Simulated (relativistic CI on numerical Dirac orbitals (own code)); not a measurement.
# Forbidden transitions in Rn XXVI

These numbers are calculated, not measured: Dirac-Coulomb-Breit CI, separate exchange-only KLI orbitals for each configuration, a model potential for QED, unscaled Slater integrals (own radial code, finite nucleus).

CI space (outside the closed core [Kr]): 4d10 4f14 5s, 4d10 4f14 5p, 4d10 4f13 5s2, 4d10 4f14 5d, 4d10 4f12 5s 5p2, 4d10 4f13 5s 5p, 4d10 4f12 5s2 5p, 4d10 4f14 5f, 4d10 4f13 5p2, 4d10 4f14 5g, 4d10 4f12 5s 5d2, 4d10 4f12 5s2 5d, 4d10 4f13 5p 5d, 4d10 4f13 5s 5d, 4d10 4f14 6s, 4d10 4f12 5s 5p 5d, 4d10 4f12 5s2 5f, 4d10 4f12 5s 5f2, 4d10 4f13 5d2, 4d10 4f13 5p 5f, 4d10 4f14 6p, 4d9 4f14 5s2, 4d10 4f13 5s 5f, 4d10 4f13 5s 6s, 4d9 4f13 5s2 5p, 4d10 4f12 5s 5p 5f, 4d10 4f12 5s2 5g, 4d10 4f14 6d, 4d10 4f13 5s 6p, 4d9 4f14 5s 5p, 4d10 4f14 6f, 4d9 4f13 5s 5p2, 4d10 4f14 7s, 4d10 4f13 5s 5g, 4d10 4f12 5s 5p 5g, 4d10 4f13 5s 6d. Levels of other configurations are missing.

```csv
λ vac (Å),Lower,Upper,Type,A (s⁻¹),log gf
70.416,4d10 4f14 5s 2S_1/2 [1],4d10 4f13 5s 5p 2D_3/2 [15],E2,5.49e+06,-4.79
81.299,4d10 4f13 5s2 2F°_7/2 [3],4d10 4f12 5s2 5p 2H°_11/2 [51],E2,1.32e+06,-4.81
82.108,4d10 4f13 5s2 2F°_7/2 [3],4d10 4f12 5s2 5p 4G°_5/2 [48],E2,7.10e+05,-5.37
85.508,4d10 4f13 5s2 2F°_5/2 [4],4d10 4f12 5s2 5p 4I°_9/2 [49],E2,1.90e+05,-5.68
266.85,4d10 4f12 5s2 5p 4G°_11/2 [34],4d10 4f12 5s2 5p 4I°_15/2 [74],E2,4.54e+04,-5.11
271.29,4d10 4f12 5s2 5p 2K°_13/2 [50],4d10 4f12 5s2 5p 2K°_15/2 [124],E2,1.19e+04,-5.68
271.29,4d10 4f12 5s2 5p 2K°_13/2 [50],4d10 4f12 5s2 5p 2K°_15/2 [124],M1,4.57e+05,-4.09
272.22,4d10 4f12 5s2 5p 2I°_13/2 [35],4d10 4f12 5s2 5p 4I°_15/2 [74],E2,1.31e+04,-5.63
272.22,4d10 4f12 5s2 5p 2I°_13/2 [35],4d10 4f12 5s2 5p 4I°_15/2 [74],M1,4.52e+05,-4.10
273.30,4d10 4f12 5s2 5p 2H°_11/2 [51],4d10 4f12 5s2 5p 2K°_15/2 [124],E2,4.14e+04,-5.13
274.06,4d10 4f13 5s 5p 4D_7/2 [6],4d10 4f13 5s 5p 4G_11/2 [14],E2,3.11e+04,-5.38
282.97,4d10 4f13 5s 5p 4G_5/2 [10],4d10 4f13 5s 5p 4D_1/2 [19],E2,3.29e+04,-6.10
299.03,4d10 4f13 5s 5p 2G_7/2 [7],4d10 4f13 5s 5p 4G_11/2 [14],E2,9.26e+03,-5.83
301.56,4d10 4f13 5s 5p 4G_9/2 [8],4d10 4f13 5s 5p 4G_11/2 [14],E2,1.10e+04,-5.75
301.56,4d10 4f13 5s 5p 4G_9/2 [8],4d10 4f13 5s 5p 4G_11/2 [14],M1,3.92e+05,-4.19
316.75,4d10 4f13 5s 5p 4F_3/2 [13],4d10 4f13 5s 5p 4D_1/2 [19],M1,3.79e+05,-4.94
1736.4,4d10 4f13 5s2 2F°_7/2 [3],4d10 4f13 5s2 2F°_5/2 [4],M1,2.93e+03,-5.10
```

Terms are leading LS components. Brackets give the number of a level in order of energy, since labels repeat. The list gives strong lines, with weight on those to low levels, among the lowest 400 of 9258 levels, so that lines to higher ones, which can be the strongest, are missing. Levels whose partners in the same complex of configurations lie outside the list can be far off, and so can their lines. Rates are taken at the computed energies, electric ones in the length gauge.

At this charge transitions that keep the count of f electrons are usually good to a few per cent. Levels that differ in their count of f electrons can be misplaced by several ten thousand cm⁻¹, since the correlation energy of f electrons is missing or only estimated; rates across such gaps can be off by orders of magnitude.

Problem. From the table, what is the radiative lifetime of 4d10 4f13 5s 5p 4G_11/2?

Solution. The listed rates from this level add up to about 4.43e+05 s⁻¹, 100 % of its decay; with all channels τ = 2.25e-06 s.

LS names give the leading component of a level, which can be under half, so a name can repeat, a term be missing and a line seem to break the LS rules.

The run behind this took 21 s of wall time on one thread (processor not recorded).
